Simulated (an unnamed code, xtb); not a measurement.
One start relaxed at several levels (xtb for GFN2-xTB, else the unnamed code in def2-TZVPD; correlated levels with the program's default frozen cores; the unnamed code runs restricted): [GeO2H]−, start shape: trigonal planar.

```xyz
4

Ge     0.0366    -0.0222     0.0047
O     -0.0562     1.2714    -1.1827
O     -1.3632    -0.4067     0.9974
H      1.3829    -0.8424     0.1805
```
Charge -1, spin multiplicity 1.

MP2 started from a stationary point reached with PBE/def2-TZVPD. Bonds are judged by distance (1.2 times the sum of covalent radii, 1.32 for bridging hydrogen, 1.5 where pieces are held stiffly; atoms across a flat four-ring of two O, N, S or halogen bridges, and doubly bridged s-block atoms, are not joined).

```json
[
 {"level": "GFN2-xTB", "first stationary point": "minimum", "lowering from it (kcal/mol)": "0.0", "final structure": "same bonds, trigonal planar", "point group": "C2v", "Ge–O bonds (Å)": "1.610", "Ge–H bonds (Å)": "1.616", "lowest mode (cm⁻¹)": "271", "rough cost (core-s, shared machine)": "-"},
 {"level": "PBE", "first stationary point": "minimum", "lowering from it (kcal/mol)": "0.0", "final structure": "same bonds, trigonal planar", "point group": "C2v", "Ge–O bonds (Å)": "1.695", "Ge–H bonds (Å)": "1.600", "lowest mode (cm⁻¹)": "267", "rough cost (core-s, shared machine)": "30"},
 {"level": "PBE0", "first stationary point": "minimum", "lowering from it (kcal/mol)": "0.0", "final structure": "same bonds, trigonal planar", "point group": "C2v", "Ge–O bonds (Å)": "1.670", "Ge–H bonds (Å)": "1.582", "lowest mode (cm⁻¹)": "288", "rough cost (core-s, shared machine)": "40"},
 {"level": "MP2", "first stationary point": "minimum", "lowering from it (kcal/mol)": "0.0", "final structure": "same bonds, trigonal planar", "point group": "C2v", "Ge–O bonds (Å)": "(withheld)", "Ge–H bonds (Å)": "(withheld)", "lowest mode (cm⁻¹)": "(withheld)", "rough cost (core-s, shared machine)": "100 (from a pre-relaxed start)"}
]
```

Problem. Estimate the withheld MP2 entries.

Solution. 
- MP2, Ge–O bonds (Å): 1.683
- MP2, Ge–H bonds (Å): 1.569
- MP2, lowest mode (cm⁻¹): 282
